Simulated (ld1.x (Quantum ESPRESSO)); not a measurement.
## plutonium: TM pseudisation with PBE, scalar-relativistic reference atom.

ld1.x (Quantum ESPRESSO) 7.5 input, shortened:

```
&input
   title='Pu', zed=94., rel=1, dft='PBE', iswitch=3,
   config='[Rn] 5f5 6d0 7s0 7p0'
 /
 &inputp
   pseudotype=2, tm=.true., lloc=0,
   nlcc=.false.
 /
4
6P  2  1   6.00   0.00  2.55  2.55  0.0
5D  3  2  10.00   0.00  0.85  0.85  0.0
5F  4  3   5.00   0.00  1.20  1.20  0.0
6S  1  0   2.00   0.00  1.50  1.50  0.0
 &test
   configts(1)='5d10 5f5 6s2 6p6 6d0 7s0 7p0'
 /
```

All-electron outer shells of the reference configuration (PBE, scalar-relativistic, ld1.x):

| shell | level (eV) | outermost node (bohr) | outermost maximum (bohr) |
| --- | --- | --- | --- |
| 5s | -365.19 | 0.36 | 0.61 |
| 5p | -250.75 | 0.39 | 0.67 |
| 5d | -133.55 | 0.41 | 0.76 |
| 6s | -75.38 | 0.75 | 1.29 |
| 6p | -47.72 | 0.85 | 1.54 |
| 5f | -28.34 | 0.42 | 0.98 |
| 6d | -22.76 | 1.02 | 2.10 |
| 7s | -22.59 | 1.64 | 2.95 |
| 7p | -16.31 | 2.02 | 3.65 |

Does the generator finish with these settings?

Yes, a potential is produced.

Estimate the cutoffs (Ry, on a coarse ladder) from which the occupation-weighted sum of valence levels, in a spherical-Bessel basis at the reference potential, stays within 10 and 1 mRy of its value at 400 Ry.

180 Ry and 300 Ry.

Does the potential have ghost states?

No extra level below or beside the all-electron valence levels (p, d, f, s tested).

Tests: 5d10 5f6 6s2 6p6 6d0 7s2 7p0; 5d10 5f6 6s2 6p6 6d0 7s1 7p0; 5d10 5f6 6s2 6p6 6d0 7s0 7p0; 5d10 5f6 6s2 6p6 6d1 7s1 7p0; 5d10 5f5 6s2 6p6 6d1 7s2 7p0; 5d10 5f5 6s2 6p6 6d1 7s1 7p0; 5d10 5f6 6s2 6p6 6d0.5 7s1.5 7p0. Which has the largest error in its energy relative to the reference configuration, and how large is it?

5d10 5f5 6s2 6p6 6d1 7s1 7p0, with -735 meV (all-electron minus pseudo) on -30.96 eV.

Run time: the calculation behind this took 5.8 s on one thread (processor not recorded).
